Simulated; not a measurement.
Reactions of `O[SiH2]N[SiH2][AlH2]`.

Computed with an electronic-structure code on PBE0-D4/def2-TZVP structures; ΔE is electronic, products minus reactants. CCSD(T)/CBS adds triple-zeta CCSD(T) − MP2 to the extrapolated MP2 energy (def2 sets, frozen cores). This one scheme is used for every species, atoms too. Double bonds are as drawn, so ΔE can hold a change between cis and trans. Functionals use def2-TZVPP. Open shells (•) are unrestricted, without spin–orbit coupling. Spin–orbit coupling would lower the free atoms: a little for Al, O, Si. Bonds to Ge are less sure, by a few kJ/mol each and by 10 to 20 or more in all where they break to atoms, as the def2 sets lack core-valence functions. Scalar relativity is left out up to krypton. Each species was taken in one conformer, which may not be the lowest.

| reaction | ωB97M-V (kJ/mol) | MP2/CBS(def2) (kJ/mol) |
| --- | --- | --- |
| `O[SiH2]N[SiH2][AlH2]` → Al• + 8 H• + N• + O• + 2 Si• | 4123 | 4152 |
| `O[SiH2]N[SiH2][AlH2]` + SiH₄ → `O[SiH2]N[SiH2][SiH3]` + `[AlH3]` | -5 | -4 |
| `O[SiH2]N[SiH2][AlH2]` + `F/C=C/F` → `F/C=[C](\F)[AlH2]` + `O[SiH2]N[SiH3]` | -37 | -40 |
| `O[SiH2]N[SiH2][AlH2]` + NH₃ → `N[SiH2]N[SiH2]O` + `[AlH3]` | -75 | -76 |
| `O[SiH2]N[SiH2][AlH2]` + `N#CN` → `N#CN[SiH2]O` + `N[SiH2][AlH2]` | 5 | 4 |
| `O[SiH2]N[SiH2][AlH2]` + H₂O → `[OH][AlH2]` + `O[SiH2]N[SiH3]` | -155 | -157 |
| `O[SiH2]N[SiH2][AlH2]` + `N[SiH3]` → `[AlH2][NH][SiH3]` + `O[SiH2]N[SiH3]` | -122 | -128 |
| `O[SiH2]N[SiH2][AlH2]` + `[NH2][GeH2][OH]` → `O[SiH2][NH][GeH2][OH]` + `N[SiH2][AlH2]` | -13 | -12 |
| `O[SiH2]N[SiH2][AlH2]` → `N[SiH2][AlH2]` + `O[SiH]` | 253 | 280 |
| `O[SiH2]N[SiH2][AlH2]` + CH₄ → `C[SiH2]N[SiH2]O` + `[AlH3]` | -10 | -10 |

**Question.** Give the CCSD(T)/CBS values in the same order. (Estimate.)

**Answer.** Computed: 4132, -2, -31, -67, 5, -147, -118, -11, 262, -3 kJ/mol.

Largest T1 diagnostic: 0.018, for Al•.

Wall times of runs on species here (3 to 14 atoms): PBE0-D4/def2-TZVPP single point (21 runs), 0.2 to 7 s each on 2 to 4 threads, plus one NVIDIA H100 GPU for 3 of the runs; PBE0-D4/def2-TZVP relaxation (21 runs), 0.8 s to 1.7 min each on 2 to 4 threads, plus one NVIDIA H100 GPU for 3 of the runs. They ran on various AMD EPYC, Arm Neoverse and Intel Xeon processors (where recorded). Some hosts and some GPUs were shared with other jobs. The program was a development build.
